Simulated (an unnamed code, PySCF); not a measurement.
Gas-phase reaction R1 + 2 R2 → P1, each structure at its B3LYP-D3(BJ)/def2-TZVP stationary point, reached from a drawn start (curvature not checked).
R1, F2H2 (SMILES F.F) (charge 0, multiplicity 1):
```xyz
4

F     -1.48751    -0.75922     0.00000
H     -0.80583    -0.12384     0.00000
F      0.78378     0.73055     0.00000
H      1.50956     0.15251     0.00000
```
P1, F4H4 (SMILES F.F.F.F) (charge 0, multiplicity 1):
```csv
atom,x (Å),y (Å),z (Å)
F,-3.7252,-0.7777,0.0000
H,-2.9866,-0.2019,0.0000
F,-1.5401,0.7189,0.0000
H,-0.7358,0.2238,0.0000
F,0.6869,-0.5875,0.0000
H,1.5035,-0.1174,0.0000
F,3.0061,0.6195,0.0000
H,3.7913,0.1224,0.0000
```
R2: HF (SMILES F), charge 0, multiplicity 1.

P less R. No zero-point or thermal terms. One arrangement of each flexible species, with no search for the lowest. No counterpoise correction.

Frozen-core correlation throughout.

Programs: the unnamed code with Gaussian orbitals; PySCF for the D3/D4 terms. All values are computed, each at the level named.

```
level                         reaction energy (kcal/mol)
----------------------------  --------------------------
PBE/def2-TZVPPD                                   -13.83
BLYP-D4/def2-TZVPPD                               -13.23
revPBE-D3(BJ)/def2-TZVPPD                         -11.25
revPBE-D4/def2-TZVPPD                             -11.46
r2SCAN-D4/def2-TZVPPD                             -14.35
CAM-B3LYP-D3(BJ)/def2-TZVPPD                      -15.17
wB97M-V/def2-TZVPPD                                  [?]
MP2/aug-cc-pVTZ                                      [?]
SCS-MP2/aug-cc-pVTZ                                  [?]
```

**Question.** What belongs in the gaps?

**Answer.** 
- wB97M-V/def2-TZVPPD, reaction energy (kcal/mol): -13.18
- MP2/aug-cc-pVTZ, reaction energy (kcal/mol): -13.21
- SCS-MP2/aug-cc-pVTZ, reaction energy (kcal/mol): -12.22
